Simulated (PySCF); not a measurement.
# Finite-field polarisability of Mg²⁺ (magnesium, charge +2)

[Ne], closed-shell 1S. All numbers are calculated (PySCF 2.14, the non-relativistic Hamiltonian (point nucleus), in dyall-acv3z (20s13p7d4f, 122 functions)). Frozen: 1s2. Energy changes in a uniform field (μhartree):

```tsv
axis	F (au)	HF	MP2	CCSD	CCSD(T)
x	0.021	-103.604	-107.579	-107.107	-107.371
x	0.042	-414.465	-430.375	-428.486	-429.546
```

**Question.** Derive α along x at CCSD(T) from the two fields.

**Answer.** With ΔE = −αF²/2 − γF⁴/24, α = −(16 ΔE(F) − ΔE(2F))/(6F²) = 0.4869 bohr³.

**Question.** And the mean polarisability at each level?

**Answer.** HF 0.4698, MP2 0.4879, CCSD 0.4857, CCSD(T) 0.4869 bohr³.
